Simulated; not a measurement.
Reactions of C3H7BO (`BC=CCO`).

Gas-phase electronic energies from the program, PBE0-D4/def2-TZVP geometries. CCSD(T)/CBS adds triple-zeta CCSD(T) − MP2 to the extrapolated MP2 energy (def2 sets, frozen cores). This one scheme is used for every species. Double bonds are as drawn, so ΔE can hold a change between cis and trans. Functionals use def2-TZVPP. B3LYP here is the variant with VWN-RPA as its local correlation; programs differ in this. For Ge outer-core shells are correlated without core-valence functions, which leaves a few kJ/mol of doubt a bond. Scalar relativity is left out up to krypton. One conformer a species, not always the lowest.

```
                                                       reaction  CCSD/CBS(def2) (kJ/mol)  HF/CBS(def2) (kJ/mol)  B3LYP-D4 (kJ/mol)  CCSD(T)/CBS(def2) (kJ/mol)
                     `B/C=C/CO` + SiH₄ → `B/C=C/[SiH3]` + CH₃OH                      -12                     -9                -10                         -12
            `B/C=C/CO` + `CCN[SiH3]` → `BN([SiH3])CC` + `C=CCO`                     -118                   -103               -117                        -121
          `B/C=C/CO` + `C[SiH](N)Cl` → `BN[SiH](C)Cl` + `C=CCO`                     -107                   -101               -107                        -108
         `B/C=C/CO` + `C[CH2][ZnH]` → `B[CH](C)[ZnH]` + `C=CCO`                      -31                    -12                -27                         -34
                    `B/C=C/CO` + silanol → `OCO[SiH3]` + `BC=C`                       36                     23                 31                          36
        `B/C=C/CO` + `CCN[SiH2]Cl` → `BN(CC)[SiH2]Cl` + `C=CCO`                     -109                    -96               -107                        -111
`B/C=C/CO` + `[CH3][GeH2][CH3]` → `B[CH2][GeH2][CH3]` + `C=CCO`                        3                     19                  8                           1
```

Largest T1 diagnostic: 0.014, for `B[CH](C)[ZnH]`.

Wall-clock times of runs on species here (5 to 15 atoms): PBE0-D4/def2-TZVPP single point (18 runs), 0.45 to 10 s each on 2 to 4 threads, plus one NVIDIA H100 GPU for one of the runs; PBE0-D4/def2-TZVP vibrational analysis (14 runs), 9 s to 7.2 min each on 2 to 4 threads, plus one NVIDIA H100 GPU for one of the runs. They ran on various AMD EPYC, Arm Neoverse and Intel Xeon processors (where recorded). Some hosts and some GPUs were shared, so the times are rough. The program was a development build.
